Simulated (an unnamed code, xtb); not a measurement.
## Relative energy of two structures of C3H4Al+

Structure I is a singlet given by its coordinates and structure II is a singlet given by its coordinates. Both are isolated ions in the gas phase, relaxed with PBE-D3(BJ)/def2-SVP.

I (Å):

```yaml
atoms:
  - { symbol: C, position_ang: [-1.9771, 0.7488, 0.8492] }
  - { symbol: C, position_ang: [-1.7434, 0.3006, -0.3518] }
  - { symbol: C, position_ang: [-1.4540, -0.1961, -1.5667] }
  - { symbol: Al, position_ang: [0.4138, -1.6848, -1.3741] }
  - { symbol: H, position_ang: [-2.8027, 1.4632, 1.0287] }
  - { symbol: H, position_ang: [-1.3743, 0.4424, 1.7239] }
  - { symbol: H, position_ang: [-0.9264, 0.4510, -2.3003] }
  - { symbol: H, position_ang: [-2.1059, -0.9895, -1.9922] }
```

Close contacts (Å): C1–C2 1.30, C2–C3 1.34, C3–Al4 2.40, C1–H5 1.11, C1–H6 1.11, C3–H7 1.11, C3–H8 1.11.

II (Å):

```yaml
atoms:
  - { symbol: C, position_ang: [-4.3006, 0.6635, 0.5050] }
  - { symbol: C, position_ang: [-3.1611, 0.4236, 0.0951] }
  - { symbol: C, position_ang: [0.3043, -0.3095, -1.1467] }
  - { symbol: Al, position_ang: [-1.4608, 0.0644, -0.5147] }
  - { symbol: H, position_ang: [-5.3056, 0.8752, 0.8663] }
  - { symbol: H, position_ang: [0.4109, 0.0290, -2.1989] }
  - { symbol: H, position_ang: [0.5018, -1.4012, -1.0975] }
  - { symbol: H, position_ang: [1.0522, 0.2206, -0.5199] }
```

Close contacts (Å): C1–C2 1.23, C2–Al4 1.84, C3–Al4 1.91, C1–H5 1.09, C3–H6 1.11, C3–H7 1.11, C3–H8 1.11.

Energies in hartree; the thermal terms are from PBE-D3(BJ)/def2-SVP harmonic frequencies (ideal gas, rigid rotor, one conformer each, 298.15 K, 1 atm) and include the zero-point energy:

|  | I | II |
| --- | --- | --- |
| E, CCSD(T)/def2-TZVP | −358.158820 | −358.164791 |
| zero-point energy | 0.053826 | 0.053040 |
| H(298 K) − E | 0.060393 | 0.060036 |
| G(298 K) − E | 0.025038 | 0.025669 |

Task: Work out ΔE, ΔE₀, ΔH and ΔG for I → II in kcal/mol (1 Eh = 627.51 kcal/mol) and the equilibrium ratio [II]/[I].

Result: 1. ΔE = −358.164791 − (−358.158820) = −0.005971 Eh = −3.75 kcal/mol.
2. ΔE₀ = ΔE + ΔZPE = −0.005971 + (−0.000786) Eh = −4.24 kcal/mol.
3. ΔH = ΔE + (−0.000357) Eh = −3.97 kcal/mol.
4. ΔG = ΔE + (+0.000631) Eh = −3.35 kcal/mol, so ΔS = (ΔH − ΔG)/T = −8.7 J/(mol K).
5. kT = 0.9442 mEh, so K = [II]/[I] = exp(−ΔG/kT) = exp(+5.66) ≈ 290.

Structure II is favoured at this temperature. An error of 1 kcal/mol in ΔG would change K by a factor of 5.4. PBE-D3(BJ)/def2-SVP gave ΔE the other sign. Mirror images and further conformers aren't counted.

Other levels gave ΔE = −20.8 (GFN2-xTB); −17.4 (HF/STO-3G, GFN2-xTB geometries); −2.7 (r2SCAN-D4/def2-SVP, GFN2-xTB geometries); +4.7 (PBE-D3(BJ)/def2-SVP); −2.8 (HF/def2-TZVP); −10.3 (MP2/def2-TZVP) kcal/mol. The correlated steps freeze 8 core orbitals. Programs: unnamed code, xtb 6.7.1.

Wall time of the runs with 8 atoms in the input: unnamed code (10 runs), 0.3 to 57 s each. They ran on 2 threads of Intel Xeon at 2.5 GHz (Skylake/Cascade Lake). The hosts were shared, so the times are rough. The unnamed code was a development build.
